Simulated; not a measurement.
Reactions of AsH4OP (`PO[AsH2]`).

Program: an electronic-structure code. Geometries: PBE0-D4/def2-TZVP. ΔE: electronic, gas phase. CCSD(T)/CBS adds triple-zeta CCSD(T) − MP2 to the extrapolated MP2 energy (def2 sets, frozen cores). This one scheme is used for every species. def2 core potentials past Kr. For As, Ge, In outer-core shells are correlated without core-valence functions, which leaves a few kJ/mol of doubt a bond. Scalar relativity is left out up to krypton. One conformer a species, not always the lowest.

```tsv
reaction	MP2/CBS(def2) (kcal/mol)
`PO[AsH2]` + `[SiH3][InH2]` → `[AsH2][InH2]` + `[SiH3]OP`	-43.5
`PO[AsH2]` + SiH₄ → `[SiH3]P` + `O[AsH2]`	-8.2
`PO[AsH2]` + `C[SiH2][GeH2][CH3]` → `[CH3][GeH2][SiH2]P` + `CO[AsH2]`	11.9
`PO[AsH2]` + `N[SiH2]F` → `F[SiH2]NP` + `O[AsH2]`	1.8
`PO[AsH2]` + `N=C=O` → `O=C=NP` + `O[AsH2]`	-1.3
`PO[AsH2]` + `[OH][AlH2]` → `[AlH2][O]P` + `O[AsH2]`	-0.3
`PO[AsH2]` + `OB(F)F` → `FB(F)OP` + `O[AsH2]`	4.1
```

Give the CCSD(T)/CBS values in the same order. (Best estimate.)

Computed: -41.3, -8.3, 10.7, 1.8, -0.8, -0.9, 3.3 kcal/mol.

Largest T1 diagnostic: 0.018, for `N=C=O`.

Wall times of runs on species here: PBE0-D4/def2-TZVP vibrational analysis (16 runs), 9 s to 2.3 min each. They ran on 2 to 4 threads of various AMD EPYC, Arm Neoverse and Intel Xeon processors (where recorded). Some shared hosts; development build.
